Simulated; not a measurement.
Isolated molecules relaxed with PBE0-D4/def2-TZVP; ΔE leaves out vibrations. CCSD(T)/CBS adds triple-zeta CCSD(T) − MP2 to the extrapolated MP2 energy (def2 sets, frozen cores). Functionals use def2-TZVPP. One conformer a species, not always the lowest.

Consider the substitution at a C–C bond: `CBCC` + `OB([SiH3])Cl` → `COB([SiH3])Cl` + `CBC`.

Q: Is it downhill or uphill in electronic energy at CCSD(T)/CBS, and by how much? (An estimate is asked.)

A: The calculation gave: Uphill: ΔE = +0.43 eV.

Q: What do these levels give: PBE-D4, r2SCAN-D4, ωB97X-V, B2PLYP, r2SCAN, PBE0, HF/def2-TZVPP, MP2/def2-TZVPP, CCSD/def2-TZVPP, HF/def2-QZVPP, MP2/CBS(def2), CCSD/CBS(def2)? (Estimate.)

A: the program gave: PBE-D4 0.40, r2SCAN-D4 0.40, ωB97X-V 0.40, B2PLYP 0.38, r2SCAN 0.40, PBE0 0.43, HF/def2-TZVPP 0.36, MP2/def2-TZVPP 0.46, CCSD/def2-TZVPP 0.43, HF/def2-QZVPP 0.35, MP2/CBS(def2) 0.47, CCSD/CBS(def2) 0.44 eV.

Largest T1 diagnostic among the species: 0.013.

In def2-TZVPP, CCSD(T) changes the Hartree–Fock value by +0.06 eV (the triples alone add −0.01 eV) and MP2 changes it by +0.10 eV.

Wall times of runs on species here (8 to 13 atoms): PBE-D4/def2-TZVPP single point (4 runs), 2.5 to 2.9 s each; CCSD(T)/def2-TZVPP single point (4 runs), 39 s to 5.4 min each. They ran on 2 to 4 threads of Arm Neoverse V2 (where recorded). Some hosts were shared, so the times are rough. The program was a development build.
